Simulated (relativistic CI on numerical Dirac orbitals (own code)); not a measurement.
## Line list: Electric-dipole lines, Md⁹⁷⁺

Method of calculation: Dirac-Coulomb-Breit CI, orbitals from a KLI potential per configuration, model QED (radiative potential, 1s self-energy scaled to tabulated hydrogen-like ionisation energies), unscaled Slater integrals (own radial code, finite nucleus).

CI space (outside the closed core 1s2): 2s2, 2s.2p, 2p2, 2p.3s, 2p.3p, 2s.3s, 2s.3p, 2s.3d, 2s.4s, 2s.4p, 2s.4d, 2s.4f, 3s2, 3s.3p, 3p2. Levels of other configurations are missing.

```tsv
λ vac (Å)	Lower	Upper	A (s⁻¹)	log gf	S velocity/length
0.4812	2s.2p 3P°_2 [5]	2s.4d 3D_3 [39]	1.97e+15	-0.32	0.99
0.4864	2s.2p 3P°_0 [2]	2s.3d 3D_1 [21]	4.23e+15	-0.35	0.99
0.4871	2s.2p 3P°_1 [3]	2s.3d 3D_2 [22]	6.47e+15	0.06	0.99
0.6409	2s.2p 3P°_2 [5]	2s.3d 3D_3 [25]	5.98e+15	0.41	1.00
0.6449	2s.2p 1P°_1 [6]	2s.3d 1D_2 [26]	5.33e+15	0.22	0.99
1.7495	2s.2p 3P°_2 [5]	2p2 3P_2 [9]	2.66e+14	-0.21	1.00
1.7591	2s2 1S_0 [1]	2s.2p 1P°_1 [6]	3.47e+14	-0.32	1.02
1.7648	2s.2p 3P°_1 [3]	2p2 1D_2 [8]	2.56e+14	-0.22	1.02
1.7853	2s.2p 1P°_1 [6]	2p2 3P_2 [9]	2.52e+14	-0.22	1.02
1.7919	2s.3p 3P°_2 [19]	2s.4d 3D_3 [39]	6.37e+14	0.33	1.00
1.7927	2s.3p 1P°_1 [20]	2s.4d 1D_2 [40]	5.53e+14	0.12	1.00
1.8005	2s.3d 3D_1 [21]	2s.4f 3F°_2 [42]	1.14e+15	0.44	1.00
1.8018	2s.3d 3D_2 [22]	2s.4f 3F°_3 [41]	1.26e+15	0.63	1.00
1.9005	2s.3d 3D_3 [25]	2s.4f 3F°_4 [45]	1.27e+15	0.79	1.00
1.9070	2s.3d 1D_2 [26]	2s.4f 1F°_3 [46]	1.19e+15	0.66	1.00
5.9162	2s.3s 3S_1 [11]	2s.3p 3P°_2 [19]	4.30e+13	0.05	1.01
5.9880	2p.3s 3P°_1 [16]	2p.3p 3D_2 [23]	4.04e+13	0.04	1.02
6.0389	2p.3s 3P°_2 [27]	2p.3p 3D_3 [43]	4.08e+13	0.19	1.03
6.1597	2s.3p 3P°_1 [13]	2s.3d 3D_2 [22]	2.61e+13	-0.13	1.00
14.344	2s.4s 3S_1 [31]	2s.4p 3P°_2 [35]	1.04e+13	0.21	1.01
```

Terms are leading LS components. Brackets give the number of a level in order of energy, since labels repeat. The list gives strong lines, with weight on those to low levels, among the lowest 48 of 58 levels, so that lines to higher ones, which can be the strongest, are missing. Levels whose partners in the same complex of configurations lie outside the list can be far off, and so can their lines. Rates are taken at the computed energies, electric ones in the length gauge. A velocity-to-length ratio far from 1 marks an uncertain rate.

At this charge energies of transitions that change n are usually good to better than 1 %, and those within a shell (Δn = 0) to a few per cent.

Task: From the table, what is the radiative lifetime of 2s.4d 3D_3?

Result: The listed rates from this level add up to about 2.61e+15 s⁻¹, 100 % of its decay; with all channels τ = 3.82e-16 s.

LS names give the leading component of a level, which can be under half, so a name can repeat, a term be missing and a line seem to break the LS rules.

Run time: the run behind this took 0.39 s on one thread (processor not recorded).
